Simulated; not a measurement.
`C[SiH](O)CF` → `[CH]F` + `C[SiH2]O` at 298.15 K and 1 bar (formal loss of a carbene).

Calculated with an electronic-structure code (gas phase, PBE0-D4/def2-TZVP geometries, no zero-point term in ΔE). CCSD(T)/CBS adds triple-zeta CCSD(T) − MP2 to the extrapolated MP2 energy (def2 sets, frozen cores). This one scheme is used for every species. Each species was taken in one conformer, which may not be the lowest.

| species | CCSD(T)/CBS energy (Eh) | H − E (kJ/mol) | S (J/(mol·K)) |
| --- | --- | --- | --- |
| `C[SiH](O)CF` | -544.41681 | 257.9 | 357.5 |
| `[CH]F` | -138.29972 | 42.7 | 223.2 |
| `C[SiH2]O` | -405.96945 | 193.7 | 296.5 |

H − E and S are ideal-gas, rigid-rotor, harmonic terms from PBE0-D4/def2-TZVP, for one conformer and one mirror image of each species. 1 Eh = 2625.50 kJ/mol, R = 8.31446 J/(mol·K).

Problem. By hand: ΔE, ΔH, ΔS and ΔG.

Solution. ΔE = (-138.29972) + (-405.96945) − (-544.41681) = 0.14764 Eh = 387.6 kJ/mol. Δ(H − E) = 42.7 + 193.7 − 257.9 = -21.5, so ΔH = 366.1 kJ/mol. ΔS = 223.2 + 296.5 − 357.5 = 162.2 J/(mol·K). ΔG = 366.1 − 298.15 × (162.2)/1000 = 317.7 kJ/mol.

Problem. By hand: the equilibrium constant, and the temperature at which ΔG would vanish if ΔH and ΔS stayed fixed.

Solution. log₁₀ K = −ΔG/(RT ln 10) = -55.7. ΔG = 0 at ΔH/ΔS = 2257 K.

The number of gas molecules changes by +1, which sets the sign of ΔS. A doubt of 5 kJ/mol in ΔE shifts log₁₀ K by 0.9 here. Other conformers and mirror images would add mixing entropy, several J/(mol·K) or more a flexible species. Modes under 60 cm⁻¹, often nearly free rotors, make the harmonic entropy too high. These are equilibria of isolated gas molecules and say nothing of rates. Largest T1 diagnostic: 0.018 (customary marks: 0.02 for closed shells, 0.045 for open ones).

Wall-clock times of runs on species here (3 to 12 atoms): PBE0-D4/def2-TZVP relaxation (3 runs), 6 to 34 s each; PBE0-D4/def2-TZVP vibrational analysis (3 runs), 5.5 s to 2.9 min each. They ran on 2 to 4 threads of Intel Xeon Platinum 8259CL (where recorded). Some hosts were shared, and the program was a development build.
